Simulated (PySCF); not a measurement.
# NMR parameters of [WBr(CO)5]-

[WBr(CO)5]-, [C5BrO5W]-.

Geometry:
```
atom   x (Å)   y (Å)   z (Å)
  W1   0.010  -0.006   0.173
 Br2   0.009  -0.031   2.901
  C3   0.008   0.002  -1.799
  O4   0.008   0.003  -2.965
  C5   2.068   0.001   0.203
  O6   3.218   0.005   0.196
  C7  -2.047  -0.014   0.205
  O8  -3.198  -0.018   0.201
  C9   0.002   2.051   0.236
 O10  -0.001   3.201   0.260
 C11   0.018  -2.063   0.216
 O12   0.021  -3.213   0.226
```

Total charge -1.

GIAO calculations in PySCF 2.14 on the PBE0-D3(BJ)/def2-SVP structure: isolated species, scalar relativity only through the core potential, equivalent atoms averaged; basis pcSseg-1 (def2-TZVP on W).

(1) Give the isotropic shieldings (ppm) with B3LYP, PBE0.

(2) And the chemical shifts, against references computed in the same way?

(3) Which part of the shielding of Br2 depends on the functional?

Results:

(1) 
```
             atoms            environment  B3LYP   PBE0
               Br2    bromine bonded to W   3471   3504
     O6/O8/O10/O12     oxygen bonded to C  -65.6  -64.5
                O4     oxygen bonded to C  -57.8  -54.6
                C3  carbon bonded to O, W  -44.0  -37.9
      C5/C7/C9/C11  carbon bonded to O, W  -38.4  -33.4
HOMO–LUMO gap (eV)                      –   3.65   4.03
```

(2) 
```csv
atoms,"nucleus, reference",B3LYP,PBE0
Br2,"⁷⁹Br, HBr",-926,-920
O6/O8/O10/O12,"¹⁷O, H2O",399.7,399.0
O4,"¹⁷O, H2O",391.9,389.1
C3,"¹³C, TMS",223.2,222.3
C5/C7/C9/C11,"¹³C, TMS",217.6,217.9
```

(3) Diamagnetic: B3LYP 3125, PBE0 3124 ppm; paramagnetic: B3LYP 346, PBE0 380 ppm. The diamagnetic part, set mainly by inner electrons, hardly moves; the paramagnetic part goes with low-lying magnetically allowed excitations and carries the spread.

W is described by an effective core potential, so it has no shielding of its own here; spin–orbit effects on the atoms bonded to it, which can be large, are absent, and the values of these neighbours are rough. Relativistic effects, spin–orbit coupling among them, are left out; they matter for Br and for the light atoms bonded to it. Unscaled 17O shifts of doubly bonded oxygen tend to come out too high, by tens of ppm or more. Experimental scales use liquid or dissolved standards, which lie at an offset from isolated H2O (liquid H2O: subtract about 36 ppm).

Wall time of the runs with 12 atoms in the input: B3LYP/pcSseg-1 W:def2-TZVP NMR shielding, 73 s; PBE0/pcSseg-1 W:def2-TZVP NMR shielding, 99 s. They ran on one thread of Arm Neoverse V1. Each time covers all that its run computed. The hosts were shared with other jobs.
